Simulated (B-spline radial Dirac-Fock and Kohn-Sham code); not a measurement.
**Cf²⁺: non-radiative channels of the 2s vacancy**

System: Cf²⁺, configuration [Rn] 5f10, inside a Watson sphere of charge -2 and radius 2 Å (a model of the Madelung potential; inside it an electron's potential energy is raised by 14.4 eV).

These are calculated numbers from a radial atomic solver; the model is independent-particle radiative and Coulomb Auger rates from relativistic LDA hole-state orbitals, with Dirac-Fock energies. Kinetic energies are configuration averages from the vacuum level; the two-hole energies are estimated from single-hole states.

```
transition  kinetic energy (eV)  width (meV)  share (%)
   L1-L2N7                339.7          264        1.9
   L1-L3M3                857.6          420        3.1
   L1-L3M4               1473.9         3380       24.6
   L1-L3M5               1724.3         4020       29.2
   L1-L3N4               5058.4          556        4.0
   L1-L3N5               5121.8          645        4.7
   L1-L3N6               5524.4          334        2.4
   L1-L3N7               5541.3          394        2.9
   L1-M1M3              14040.4          255        1.8
   L1-M4M5              17171.5          278        2.0
```

Coster-Kronig rates are the weakest part of this model and often come out 1.5 to 2.5 times too large. The listed channels hold 77 % of the non-radiative rate. Summed by principal shells, of 13.8 eV in all: LLM 56.8 %, LLN 20.8 %, LMM 10.4 %, LLO 5.0 %, LMN 4.7 %, LMO 1.0 %.
